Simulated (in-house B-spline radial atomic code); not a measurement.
Atomic self-consistent-field run: Br3+. Method: Dirac-Kohn-Sham PBE, spherical fractional occupations, Fermi nucleus of rms radius 4.1629 fm. Calculated with a B-spline radial code for spherical atoms.

Command:
```bash
python run_scf.py task.json out
```
Settings (nuclear radius in fm, mass in u):
```
Z                35
configuration    [Ar] 3d10 4s2 4p2
hamiltonian      dirac
method           pbe,pbe
spin_polarised   False
nucleus          fermi
rms_radius       4.1629
atomic_mass      78.91834
speed_of_light   137.035999084
```

Output (hartree, bohr):
```
 radial grid: 69 intervals, B-splines of order 8, outer radius 28.1081 bohr

 iter        energy (Eh)    residual
    1       -2602.575182    4.18e-01
    2       -2603.067443    2.24e-01
    3       -2604.020551    1.35e-02
    4       -2604.022778    5.56e-03
    5       -2604.023171    7.82e-04
    6       -2604.023183    1.09e-04
    7       -2604.023183    3.41e-05
    8       -2604.023183    2.65e-06
    9       -2604.023183    4.67e-08

 total energy                     -2604.02318
 kinetic                            2670.3287
 electron-nucleus                  -6245.0817
 Hartree                            1061.8051
 exchange-correlation                -91.0752

 first-order corrections (not in the total)
   Gaunt                             1.4312
   retardation                      -0.1365
   frequency dependence             -0.0061
   self-energy                       0.9593
   Uehling                          -0.0970
   Wichmann-Kroll                    0.0010
   recoil                            0.0132

 orbital      occ     eigenvalue          <r>       <r^2>       <1/r>       <r^4>     <1/r^3>       r_max    small
 1s1/2      2.000      -490.6996    0.0427459  0.00246068      35.661 1.56047e-05           -     0.02791  1.61e-02
 2s1/2      2.000       -65.0858     0.189257    0.042296     7.95589  0.00309881           -      0.1593  3.18e-03
 2p1/2      2.000       -58.7547     0.162734   0.0325112     7.92292  0.00213302           -      0.1252  3.18e-03
 2p3/2      4.000       -57.0086     0.166625   0.0339555     7.66293  0.00230681     1298.59      0.1284  3.10e-03
 3s1/2      2.000       -10.1582     0.550949    0.349271     2.60689     0.19374           -      0.4841  7.67e-04
 3p1/2      2.000        -7.9557     0.556405    0.362786     2.48959    0.222791           -      0.4753  7.16e-04
 3p3/2      4.000        -7.7042     0.566839    0.376341     2.42748    0.239609     188.971       0.484  6.96e-04
 3d3/2      4.000        -3.8837     0.584995    0.423336     2.16853    0.384852     23.9616      0.4291  5.76e-04
 3d5/2      6.000        -3.8436     0.588979    0.429025     2.15236    0.395118     24.6705      0.4318  5.70e-04
 4s1/2      2.000        -1.9916      1.54732     2.70839    0.860809     11.0981           -        1.37  1.35e-04
 4p1/2      0.667        -1.4838      1.74826      3.4809    0.752328     18.8493           -       1.523  1.07e-04
 4p3/2      1.333        -1.4569      1.77454     3.58482    0.739326      19.955     20.3447       1.548  1.05e-04
```


For the Dirac Hamiltonian the kinetic term is c α·p + (β - 1)c².

Run time: the calculation behind this needed 0.91 s on one thread (processor not recorded).
